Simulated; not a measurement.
Results of a calculation; reference values are marked as such.
Db XI, 95 electrons, occupied as [Rn] 5f9.

Code: a radial shooting solver on a logarithmic mesh with Libxc functionals. Model: scalar-relativistic Kohn-Sham, LDA (Slater exchange, VWN5 correlation), spin-polarised, spherical densities, finite nucleus; open shells are filled with parallel spins first (spin-orbit coupling, left out, can overturn this in heavy ions); Fermi nuclear charge, rms radius 5.96 fm (estimated from 0.836 A^(1/3) + 0.57 fm).

Energy parts (hartree):
part                        energy
total                  -39401.0109
kinetic                 49580.3704
electron-nucleus      -102115.3502
Hartree                 13711.5989
exchange-correlation     -577.6300

Orbitals (lengths in bohr, moments of r in powers of bohr; r(max) is where P^2 peaks):
| orbital | occ. | eigenvalue (hartree) | r(max) |
|---|---|---|---|
| 1s down | 1 | -5942.048 | 0.006220 |
| 1s up | 1 | -5942.047 | 0.006220 |
| 2s up | 1 | -1178.094 | 0.03883 |
| 2s down | 1 | -1178.091 | 0.03883 |
| 2p up | 3 | -925.2843 | 0.03477 |
| 2p down | 3 | -925.2812 | 0.03477 |
| 3s up | 1 | -314.6205 | 0.1112 |
| 3s down | 1 | -314.5792 | 0.1112 |
| 3p up | 3 | -246.4297 | 0.1176 |
| 3p down | 3 | -246.3855 | 0.1176 |
| 3d up | 5 | -199.0529 | 0.09689 |
| 3d down | 5 | -199.0162 | 0.09689 |
| 4s up | 1 | -91.04709 | 0.2464 |
| 4s down | 1 | -91.01677 | 0.2464 |
| 4p up | 3 | -68.89137 | 0.2704 |
| 4p down | 3 | -68.86304 | 0.2704 |
| 4d up | 5 | -50.84718 | 0.2728 |
| 4d down | 5 | -50.81576 | 0.2728 |
| 4f up | 7 | -33.21089 | 0.2312 |
| 4f down | 7 | -33.16785 | 0.2312 |
| 5s up | 1 | -26.81474 | 0.4954 |
| 5s down | 1 | -26.69739 | 0.4949 |
| 5p up | 3 | -19.51498 | 0.5588 |
| 5p down | 3 | -19.37579 | 0.5581 |
| 5d up | 5 | -13.07315 | 0.6165 |
| 5d down | 5 | -12.92513 | 0.6157 |
| 6s up | 1 | -8.86763 | 0.9843 |
| 6s down | 1 | -8.76198 | 0.9868 |
| 5f up | 7 | -7.02605 | 0.6972 |
| 5f down | 2 | -6.88457 | 0.6969 |
| 6p up | 3 | -6.73842 | 1.154 |
| 6p down | 3 | -6.66391 | 1.159 |

The highest occupied level is 6p down at -181.33 eV. The spin density at the nucleus is -35.4 e/bohr^3 (1s 0.0, 2s -11.7, 3s -47.1, 4s 31.8, 5s -127.9, 6s 119.5).

Cost: the calculation behind this needed 0.28 s of wall time on one thread (processor not recorded).
